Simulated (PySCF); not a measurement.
**Indirect couplings**

Geometry:
| atom | x (Å) | y (Å) | z (Å) |
| --- | --- | --- | --- |
| C1 | -1.808 | 1.558 | -0.870 |
| C2 | -1.364 | 0.397 | -0.421 |
| C3 | -1.900 | -0.321 | 0.773 |
| C4 | -0.228 | -0.321 | -1.142 |
| N5 | 0.967 | -0.107 | -0.474 |
| C6 | 1.891 | 0.159 | 0.157 |
| C7 | 3.044 | 0.457 | 0.901 |
| H8 | -1.400 | 2.042 | -1.741 |
| H9 | -2.623 | 2.066 | -0.386 |
| H10 | -1.107 | -0.556 | 1.482 |
| H11 | -2.365 | -1.259 | 0.471 |
| H12 | -2.649 | 0.283 | 1.276 |
| H13 | -0.408 | -1.400 | -1.170 |
| H14 | -0.110 | 0.053 | -2.163 |
| H15 | 2.825 | 1.244 | 1.627 |
| H16 | 3.389 | -0.432 | 1.435 |
| H17 | 3.840 | 0.800 | 0.235 |

Total charge +1.

Couplings: B3LYP/pcJ-1 (spin–dipole term only in couplings to heteroatoms) in PySCF, geometry GFN2-xTB; gas phase, one conformer, non-relativistic. Couplings are averaged over pairs made equivalent by symmetry, fast rotation or ring inversion, so a value needn't be that of the named pair in this geometry, while other rotamers aren't included; one pair stands for each set, and the list holds a selection of those of at least 0.8 Hz over up to four bonds.

Isotopes: $^{13}$C, $^{1}$H, $^{15}$N.

```csv
pair,bonds,J (Hz)
"C1, C2",1,?
"C1, H8",1,164.4
"C1, H9",1,171.9
"C2, C3",1,?
"C2, C4",1,38.0
"C3, H10",1,135.4
"C4, N5",1,?
"C4, H13",1,155.8
"N5, C6",1,-75.5
"C6, C7",1,77.6
"C7, H15",1,146.6
"C2, H9",2,?
"C3, C4",2,5.1
"C4, C6",2,2.5
"N5, H13",2,3.6
"H10, H11",2,-16.5
"C1, H10",3,?
"C1, H13",3,5.0
"C3, H9",3,?
"C4, H8",3,9.1
"N5, H15",3,?
"C4, H15",4,-1.6
"N5, H8",4,1.3
"N5, H9",4,1.5
"C7, H13",4,?
"H9, H10",4,-2.1
```

Q: Estimate the withheld couplings, with signs.

A: 
- $^{1}J$(C1,C2) = 81.5 Hz (bond length 1.322 Å)
- $^{1}J$(C2,C3) = 45.6 Hz (bond length 1.493 Å)
- $^{1}J$(C4,N5) = -14.2 Hz (bond length 1.385 Å)
- $^{2}J$(C2,H9) = 2.0 Hz (angle at C1 121°)
- $^{3}J$(C1,H10) = 6.1 Hz
- $^{3}J$(C3,H9) = 6.4 Hz (dihedral angle 1°)
- $^{3}J$(N5,H15) = -3.4 Hz
- $^{4}J$(C7,H13) = -1.9 Hz

The B3LYP/pcJ-1 indirect spin-spin coupling run behind this (17 atoms in its input) needed 82 s (wall time) on one thread (processor not recorded).
